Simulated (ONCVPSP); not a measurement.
## Building the ONCV potential for plutonium (Pu) (PBE, scalar-relativistic).

The input file (ONCVPSP 4.0.1):

```
# ATOM AND REFERENCE CONFIGURATION
# atsym  z   nc   nv     iexc    psfile
  Pu 94.00   13    5        4      upf
#
#   n    l    f
    1    0    2.00
    2    0    2.00
    2    1    6.00
    3    0    2.00
    3    1    6.00
    3    2   10.00
    4    0    2.00
    4    1    6.00
    4    2   10.00
    4    3   14.00
    5    0    2.00
    5    1    6.00
    5    2   10.00
    5    3    6.00
    6    0    2.00
    6    1    6.00
    6    2    1.00
    7    0    1.00
#
# PSEUDOPOTENTIAL AND OPTIMIZATION
# lmax
    3
#
#   l,   rc,      ep,       ncon, nbas, qcut
    0    2.50    0.00    4    7    6.40
    1    1.90    0.00    5   10    4.30
    2    3.00    0.00    4    7    3.00
    3    1.75    0.00    4    8   10.90
#
# LOCAL POTENTIAL
# lloc, lpopt,  rc(5),   dvloc0
    4    5    1.30    6.00
#
# VANDERBILT-KLEINMAN-BYLANDER PROJECTORs
# l, nproj, debl
    0    2    1.40
    1    2    0.40
    2    1    2.20
    3    2    3.40
#
# MODEL CORE CHARGE
# icmod, fcfact, rcfact
    1    0.20    0.00
#
# LOG DERIVATIVE ANALYSIS
# epsh1, epsh2, depsh
   -3.00    5.00    0.02
#
# OUTPUT GRID
# rlmax, drl
    6.00    0.01
#
# TEST CONFIGURATIONS
# ncnf
    4
# nvcnf
#   n    l    f
    5
    5    3    6.00
    6    0    2.00
    6    1    6.00
    6    2    0.00
    7    0    2.00
#
    5
    5    3    6.00
    6    0    2.00
    6    1    6.00
    6    2    0.00
    7    0    1.00
#
    5
    5    3    6.00
    6    0    2.00
    6    1    6.00
    6    2    0.00
    7    0    0.00
#
    6
    5    3    6.00
    6    0    2.00
    6    1    6.00
    6    2    0.00
    7    0    0.00
    7    1    2.00
#
```

Command:

```bash
oncvpsp.x < Pu.dat > Pu.out
```

Output (shortened: citation, most of the input echo, consistency checks and plot data are left out):

```
ONCVPSP  (Optimized Norm-Conservinng Vanderbilt PSeudopotential)
scalar-relativistic version 4.0.1

#   n    l    f        energy (Ha)
    1    0    2.00    -4.4984873E+03
    2    0    2.00    -8.4798368E+02
    2    1    6.00    -6.9837477E+02
    3    0    2.00    -2.1552903E+02
    3    1    6.00    -1.7424810E+02
    3    2   10.00    -1.3979247E+02
    4    0    2.00    -5.5558239E+01
    4    1    6.00    -4.2096002E+01
    4    2   10.00    -2.9011226E+01
    4    3   14.00    -1.5290893E+01
    5    0    2.00    -1.2383040E+01
    5    1    6.00    -8.1802888E+00
    5    2   10.00    -3.8788012E+00
    5    3    6.00    -5.6034974E-02
    6    0    2.00    -1.7827390E+00
    6    1    6.00    -8.0567896E-01
    6    2    1.00    -4.0708149E-02
    7    0    1.00    -1.3564278E-01

Reference configufation results
  iterations    29
  all-electron total energy (Ha)   -2.95709554D+04

Begin loop to  construct optimized pseudo wave functions
and semi-local pseudopoentials for all angular momenta

Calculating optimized projector #   1

 for l=   0

    Fraction of norm inside rc  0.978885
    Optimizing pswf for qcut=   6.41 a_B^-1,  ecut=  20.52 Ha
    Residual kinetic energy error=  2.57D-08 Ha

    Energy error per electron        Cutoff
         Ha          eV             Ha
         0.01000     0.27211        8.63
         0.00100     0.02721       11.70
         0.00010     0.00272       14.18
         0.00001     0.00027       16.19

Calculating optimized projector #   2

 for l=   0

    Fraction of norm inside rc  0.094158
    Optimizing pswf for qcut=   6.41 a_B^-1,  ecut=  20.52 Ha
    Residual kinetic energy error=  1.26D-08 Ha

    Energy error per electron        Cutoff
         Ha          eV             Ha
         0.01000     0.27211        6.46
         0.00100     0.02721       10.47
         0.00010     0.00272       13.37
         0.00001     0.00027       15.72

WARNING wellstate: negative energy specified for n= 7 l=  1
WARNING scattering state with energy  0.25000000
WARNING will be used for the first projector

   Wellstate for l =  1  n =  7
     eigenvalue =   0.2500
     asymptotic potential =   0.7500
     half-point radius =  4.8225

Calculating optimized projector #   1

 for l=   1

    Fraction of norm inside rc  0.628645
    Optimizing pswf for qcut=   4.31 a_B^-1,  ecut=   9.27 Ha
    Residual kinetic energy error=  6.98D-03 Ha

    Energy error per electron        Cutoff
         Ha          eV             Ha
         0.01000     0.27211        8.40
         0.00100     0.02721       50.76
         0.00010     0.00272       89.25
         0.00001     0.00027       99.23

Calculating optimized projector #   2

 for l=   1

    Fraction of norm inside rc  0.100848
    Optimizing pswf for qcut=   4.31 a_B^-1,  ecut=   9.27 Ha
    Residual kinetic energy error=  2.85D-03 Ha

    Energy error per electron        Cutoff
         Ha          eV             Ha
         0.01000     0.27211        4.34
         0.00100     0.02721       11.97
         0.00010     0.00272       49.75
         0.00001     0.00027      110.35

Calculating optimized projector #   1

 for l=   2

    Fraction of norm inside rc  0.392216
    Optimizing pswf for qcut=   3.00 a_B^-1,  ecut=   4.49 Ha
    Residual kinetic energy error=  1.01D-03 Ha

    Energy error per electron        Cutoff
         Ha          eV             Ha
         0.01000     0.27211        3.15
         0.00100     0.02721        4.51
         0.00010     0.00272       12.93
         0.00001     0.00027       18.32

   Wellstate for l =  3  n =  7
     eigenvalue =   3.3440
     asymptotic potential =   3.8440
     half-point radius =  3.1092

Calculating optimized projector #   1

 for l=   3

    Fraction of norm inside rc  0.748668
    Optimizing pswf for qcut=  10.89 a_B^-1,  ecut=  59.32 Ha
    Residual kinetic energy error=  4.39D-06 Ha

    Energy error per electron        Cutoff
         Ha          eV             Ha
         0.01000     0.27211       35.47
         0.00100     0.02721       42.31
         0.00010     0.00272       47.93
         0.00001     0.00027       53.83

Calculating optimized projector #   2

 for l=   3

    Fraction of norm inside rc  0.168042
    Optimizing pswf for qcut=  10.89 a_B^-1,  ecut=  59.32 Ha
    Residual kinetic energy error=  1.27D-06 Ha

    Energy error per electron        Cutoff
         Ha          eV             Ha
         0.01000     0.27211       37.82
         0.00100     0.02721       45.44
         0.00010     0.00272       51.10
         0.00001     0.00027       55.71

Construct Vanderbilt / Kleinmman-Bylander projectors

B matrix Hermiticity error, ll=   0
   1   2    1.5453E-04

  Orthonormal projector coefficients  7.8708E+00  1.1329E+00

B matrix Hermiticity error, ll=   1
   1   2    1.1253E-04

  Orthonormal projector coefficients  9.0785E+00  3.3351E+00

B matrix Hermiticity error, ll=   3
   1   2   -5.6603E-04

  Orthonormal projector coefficients -7.3439E+00 -1.9908E+00

Model core correction analysis
  based on d2Exc/dn_idn_j

d2excae - all-electron derivatives

   -1.392363D-02   -1.492918D-02   -1.173165D-02   -3.169038D-03
   -1.460961D-03
   -1.491528D-02   -2.210624D-02   -1.725882D-02   -3.200949D-03
   -1.153199D-03
   -1.169699D-02   -1.727189D-02   -1.913026D-02   -6.306794D-03
   -1.937874D-03
   -3.306085D-03   -3.293866D-03   -6.671712D-03   -4.935358D-03
   -2.552677D-03
   -1.702529D-03   -1.275306D-03   -2.476034D-03   -2.969612D-03
   -2.147818D-03

d2excps - pseudofunction derivatives with no core correction

   -2.617844D-02   -2.446718D-02   -1.575822D-02   -3.531655D-03
   -2.189137D-03
   -2.445354D-02   -2.606163D-02   -1.852501D-02   -3.511112D-03
   -1.555896D-03
   -1.572373D-02   -1.853809D-02   -1.983637D-02   -6.515860D-03
   -2.073045D-03
   -3.669116D-03   -3.604307D-03   -6.881899D-03   -5.016638D-03
   -2.594067D-03
   -2.431455D-03   -1.678278D-03   -2.612804D-03   -3.012338D-03
   -2.188473D-03

rms 2nd derivative error    3.928811E-03

Polynomial model core charge

d2excps - pseudofunction derivatives with core correction

   -1.629559D-02   -1.657220D-02   -1.296544D-02   -3.369817D-03
   -1.569371D-03
   -1.655841D-02   -1.906525D-02   -1.604983D-02   -3.380385D-03
   -1.029557D-03
   -1.293081D-02   -1.606283D-02   -1.885431D-02   -6.471064D-03
   -1.901785D-03
   -3.506853D-03   -3.473293D-03   -6.835994D-03   -5.005191D-03
   -2.575315D-03
   -1.810912D-03   -1.151643D-03   -2.439938D-03   -2.992332D-03
   -2.136578D-03

rms 2nd derivative error    1.031099E-03

Pseudoatom total energy  -71.543586

Diagnostic tests using Vanderbilt-Kleinman-Bylander pseudopotentials
  1 or more projectors used as specified by nproj input data

   l    rcore       rmatch      e in        delta e   norm test  slope test

   0   2.5109152   2.5871520  -1.7827390   0.0000006   1.0001516   1.0001400
   0   2.5109152   2.5871520  -0.1356428   0.0000006   1.0000233   1.0000210

   1   1.9068869   1.9647841  -0.8056790  -0.0000055   1.0000988   1.0001139
   1   1.9068869   1.9647841   0.2500000  -0.0000004   1.0002769   1.0002769

   2   3.0044949   3.0957178  -0.0407081   0.0000002   1.0000013   1.0000006

   3   1.7536915   1.8069374  -0.0560350   0.0000009   1.0001500   1.0001406
   3   1.7536915   1.8069374   3.3439650   0.0001094   1.0002696   1.0002696

 Testing for bound ghosts
   n   l    E NL Schr. Eq   E Basis Diag.   E Cutoff

   1   0       -1.782738       -1.782543     30.36
   2   0       -0.135642       -0.121424     30.36

   2   1       -0.805684       -0.805474    137.43

   3   2       -0.040708       -0.035831     20.30

   4   3       -0.056034       -0.053389    126.44

 Testing for highly-localized positive-energy ghosts
       l    <radius>/rc     E Basis Diag.   E Cutoff

       0        0.170095        0.472891     30.36  WARNING - GHOST(+)

       1        0.731987        5.074783    137.43  WARNING - GHOST(+)

Test configuration 0

   n   l     f        eae           eps        diff
   1   0  2.0000-4498.48725069
   2   0  2.0000 -847.98368419
   2   1  6.0000 -698.37476864
   3   0  2.0000 -215.52903110
   3   1  6.0000 -174.24810048
   3   2 10.0000 -139.79247156
   4   0  2.0000  -55.55823872
   4   1  6.0000  -42.09600180
   4   2 10.0000  -29.01122626
   4   3 14.0000  -15.29089278
   5   0  2.0000  -12.38304019
   5   1  6.0000   -8.18028879
   5   2 10.0000   -3.87880123
   5   3  6.0000   -0.05603497   -0.05603404    9.38D-07
   6   0  2.0000   -1.78273898   -1.78273838    6.00D-07
   6   1  6.0000   -0.80567896   -0.80568443   -5.47D-06
   6   2  1.0000   -0.04070815   -0.04070790    2.46D-07
   7   0  1.0000   -0.13564278   -0.13564218    6.02D-07

    Total energies and differences
      AE_ref= -2.95709554D+04  AE_tst= -2.95709554D+04  dif=  0.00D+00
      PS_ref= -7.15435862D+01  PS_tst= -7.15435862D+01  dif= -5.40D-13
      PSP excitation error=  5.40D-13

Test configuration 1

   n   l     f        eae           eps        diff
   1   0  2.0000-4498.50086023
   2   0  2.0000 -847.99848020
   2   1  6.0000 -698.38958404
   3   0  2.0000 -215.54320970
   3   1  6.0000 -174.26227361
   3   2 10.0000 -139.80677946
   4   0  2.0000  -55.57243803
   4   1  6.0000  -42.11024041
   4   2 10.0000  -29.02550677
   4   3 14.0000  -15.30510162
   5   0  2.0000  -12.39759996
   5   1  6.0000   -8.19513492
   5   2 10.0000   -3.89444682
   5   3  6.0000   -0.07247926   -0.07186535    6.14D-04
   6   0  2.0000   -1.80126021   -1.80028601    9.74D-04
   6   1  6.0000   -0.82249646   -0.82286429   -3.68D-04
   7   0  2.0000   -0.14156597   -0.14160439   -3.84D-05

    Total energies and differences
      AE_ref= -2.95709554D+04  AE_tst= -2.95710494D+04  dif= -9.40D-02
      PS_ref= -7.15435862D+01  PS_tst= -7.16376124D+01  dif= -9.40D-02
      PSP excitation error=  6.49D-05

Test configuration 2

   n   l     f        eae           eps        diff
   1   0  2.0000-4498.72665127
   2   0  2.0000 -848.22317942
   2   1  6.0000 -698.61432638
   3   0  2.0000 -215.76691141
   3   1  6.0000 -174.48597504
   3   2 10.0000 -140.03051550
   4   0  2.0000  -55.79629313
   4   1  6.0000  -42.33411822
   4   2 10.0000  -29.24937385
   4   3 14.0000  -15.52886359
   5   0  2.0000  -12.62154630
   5   1  6.0000   -8.41932795
   5   2 10.0000   -4.11916589
   5   3  6.0000   -0.29809172   -0.29746855    6.23D-04
   6   0  2.0000   -2.02932228   -2.02795222    1.37D-03
   6   1  6.0000   -1.05081741   -1.05099508   -1.78D-04
   7   0  1.0000   -0.32805186   -0.32803447    1.74D-05

    Total energies and differences
      AE_ref= -2.95709554D+04  AE_tst= -2.95708168D+04  dif=  1.39D-01
      PS_ref= -7.15435862D+01  PS_tst= -7.14048530D+01  dif=  1.39D-01
      PSP excitation error= -1.08D-04

Test configuration 3

psatom: WARNING lschvkbb convergence error n,l,iter=   4   3   3
ea(ii),et,emin,emax -5.603404E-02 -6.163744E-02 -6.163744E-02 -6.163744E-02
run_config: WARNING for fully non-local PS atom, stg. 1
 WARNING no output for configuration 4

Test configuration 4

psatom: WARNING lschvkbb convergence error n,l,iter=   4   3   3
ea(ii),et,emin,emax -5.603404E-02 -6.163744E-02 -6.163744E-02 -6.163744E-02
run_config: WARNING for fully non-local PS atom, stg. 1
 WARNING no output for configuration 5
```

The run took about 5.4 s on one core of a shared server CPU.
